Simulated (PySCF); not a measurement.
# ¹⁵N chemical shifts

- shielding tensors at PBE0/pcSseg-1 (GIAO)
- GFN2-xTB structure
- program: PySCF 2.14
- relativity neglected, isolated molecule, rapidly exchanging positions averaged, single conformer

Shieldings were converted by a linear fit to measured shifts: ¹⁵N: δ = -148.07 − 0.921σ (rms 6.3 ppm, 71 shifts vs CH3NO2, solution or neat liquid). Occasional misses reach two or three times the rms, and more in compound classes unlike the fitted ones.

Problem. Give the ¹⁵N shifts of `Cc1cncpc1N(C)C`, `CSc1cnc(SC)nn1`, `C=N[Si@H]([SiH3])OC(=O)[SiH3]`, `C[SiH2][C@H](C#N)CN[SiH2]P`, `N#CC[SiH2]O[SiH2]O[SiH3]`, `Clc1cccc2snnc12`, `Cc1cpc(N(C)C)cn1`, `N#C[C@@H](C[SiH3])CN[SiH2]P`.

Solution. 
```tsv
compound	environment	δ (ppm)
[CH3:1][c:2]1[cH:3][n:4][cH:5][p:6][c:7]1[N:8]([CH3:9])[CH3:10]	N4: pyridine-type ring nitrogen	-62.8
[CH3:1][c:2]1[cH:3][n:4][cH:5][p:6][c:7]1[N:8]([CH3:9])[CH3:10]	N8: aniline-type nitrogen	-314.5
[CH3:1][S:2][c:3]1[cH:4][n:5][c:6]([S:7][CH3:8])[n:9][n:10]1	N10: pyridine-type ring nitrogen	26.3
[CH3:1][S:2][c:3]1[cH:4][n:5][c:6]([S:7][CH3:8])[n:9][n:10]1	N9: pyridine-type ring nitrogen	-4.4
[CH3:1][S:2][c:3]1[cH:4][n:5][c:6]([S:7][CH3:8])[n:9][n:10]1	N5: pyridine-type ring nitrogen	-104.0
C=N[Si@H]([SiH3])OC(=O)[SiH3]	imine nitrogen	-0.6
[CH3:1][SiH2:2][C@H:3]([C:4]#[N:5])[CH2:6][NH:7][SiH2:8][PH2:9]	N5: nitrile nitrogen	-119.8
[CH3:1][SiH2:2][C@H:3]([C:4]#[N:5])[CH2:6][NH:7][SiH2:8][PH2:9]	N7: nitrogen bonded to C, Si, H	-355.0
N#CC[SiH2]O[SiH2]O[SiH3]	nitrile nitrogen	-119.4
[Cl:1][c:2]1[cH:3][cH:4][cH:5][c:6]2[s:7][n:8][n:9][c:10]12	N9: pyridine-type nitrogen of an azole	45.2
[Cl:1][c:2]1[cH:3][cH:4][cH:5][c:6]2[s:7][n:8][n:9][c:10]12	N8: pyridine-type nitrogen of an azole	38.6
[CH3:1][c:2]1[cH:3][p:4][c:5]([N:6]([CH3:7])[CH3:8])[cH:9][n:10]1	N10: pyridine-type ring nitrogen	-59.4
[CH3:1][c:2]1[cH:3][p:4][c:5]([N:6]([CH3:7])[CH3:8])[cH:9][n:10]1	N6: aniline-type nitrogen	-316.1
[N:1]#[C:2][C@@H:3]([CH2:4][SiH3:5])[CH2:6][NH:7][SiH2:8][PH2:9]	N1: nitrile nitrogen	-111.2
[N:1]#[C:2][C@@H:3]([CH2:4][SiH3:5])[CH2:6][NH:7][SiH2:8][PH2:9]	N7: nitrogen bonded to C, Si, H	-358.0
```

Time and hardware: 8 timed runs behind this (PBE0/pcSseg-1 NMR shielding; inputs of 13 to 22 atoms) took 33 s to 3.3 min of wall time each (median 96 s), on one thread of various Arm Neoverse processors (where recorded). Some hosts were shared, so the times are rough.
